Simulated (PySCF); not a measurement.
C₇H₈S.
Cartesian coordinates in Å at the GFN2-xTB level; atoms count from 1:
```
atom  x, y, z in Å
C1    -1.831   -1.851    0.657
C2    -1.096   -0.975    0.304
C3    -0.217    0.099   -0.127
C4     1.082   -0.524   -0.564
C5     2.136   -0.689    0.212
C6    -0.121    1.212    0.936
S7    -1.160    2.357   -0.040
C8    -0.889    0.974   -1.205
H9    -2.471   -2.621    0.972
H10    1.083   -0.877   -1.587
H11    3.033   -1.161   -0.149
H12    2.149   -0.367    1.240
H13    0.883    1.614    1.058
H14   -0.555    0.971    1.904
H15   -0.216    1.268   -2.009
H16   -1.817    0.579   -1.614
```

Method used: CAM-B3LYP/def2-SVPD in PySCF (dipole) on a GFN2-xTB geometry, gas phase.

Masses are those of the commonest isotopes; rigid-rotor values at the optimised geometry. The values belong to one conformer with, in the numbering `[CH:1]#[C:2][C:3]1([CH:4]=[CH2:5])[CH2:6][S:7][CH2:8]1`, C2–C3–C4–C5 -93°, C2–C3–C6–S7 -106°, C3–C6–S7–C8 -8°, C6–S7–C8–C3 8°, C2–C3–C8–S7 106°.

(1) Give the principal moments of inertia and the rotational constants in MHz.

(2) Classify the top.

(3) Is it planar, by Δ = Ic − Ia − Ib?

(4) Predict some low-J microwave lines.

Results:

(1) Ia = 214.22, Ib = 338.24, Ic = 448.18 u·Å²; 505379 MHz·u·Å²/I gives A = 2359, B = 1494, C = 1128 MHz.

(2) An asymmetric top; Ray's κ = -0.405.

(3) Not planar: Δ = Ic − Ia − Ib = -104.28 u·Å². For a rigid frame Δ = −2 Σ m c², so Σ m c² = 52.14 u·Å² lies off the ab plane: 16.50 from hydrogen and 35.65 from heavier atoms. The atom farthest from that plane is 1.92 Å away.

(4) The dipole components are |μa| = 1.64 D, |μb| = 0.39 D, |μc| = 0.29 D. Intensities carry the squares of the components, which stand as 1.00 : 0.06 : 0.03 (a : b : c). Some lines, for components of 0.1 D or more:

| type | branch | J(Ka,Kc) | MHz | lower level (cm⁻¹) |
| --- | --- | --- | --- | --- |
| a | Q | 1(1,0) ← 1(1,1) | 367 | 0.116 |
| c | Q | 2(1,2) ← 2(0,2) | 592 | 0.259 |
| c | Q | 1(1,1) ← 1(0,1) | 865 | 0.087 |
| a | Q | 2(1,1) ← 2(1,2) | 1100 | 0.279 |
| b | Q | 1(1,0) ← 1(0,1) | 1231 | 0.087 |
| b | Q | 2(1,1) ← 2(0,2) | 1692 | 0.259 |
| b | Q | 3(2,1) ← 3(1,2) | 2549 | 0.594 |
| c | R | 1(1,0) ← 0(0,0) | 3853 | 0.000 |
| b | R | 2(0,2) ← 1(1,1) | 4285 | 0.116 |
| c | Q | 3(3,1) ← 3(2,1) | 4859 | 0.679 |
| b | Q | 3(3,0) ← 3(2,1) | 4874 | 0.679 |
| b | R | 2(1,2) ← 1(0,1) | 5742 | 0.087 |
| b | R | 3(1,2) ← 2(2,1) | 5752 | 0.402 |
| c | R | 2(2,0) ← 1(1,0) | 8299 | 0.129 |
| a | R | 3(1,2) ← 2(1,1) | 8347 | 0.316 |
| b | R | 2(2,0) ← 1(1,1) | 8666 | 0.116 |
| b | R | 3(2,2) ← 2(1,1) | 10460 | 0.316 |
| c | R | 3(2,1) ← 2(1,1) | 10896 | 0.316 |
| b | R | 3(3,1) ← 2(2,0) | 13065 | 0.405 |
| c | R | 3(3,0) ← 2(2,0) | 13081 | 0.405 |

Not checked by GFN2-xTB frequencies. Zero-point vibration and centrifugal distortion are left out.

The TDDFT CAM-B3LYP/def2-SVPD run behind this (16 atoms in its input) took 1.7 min of wall time on one thread (processor not recorded).
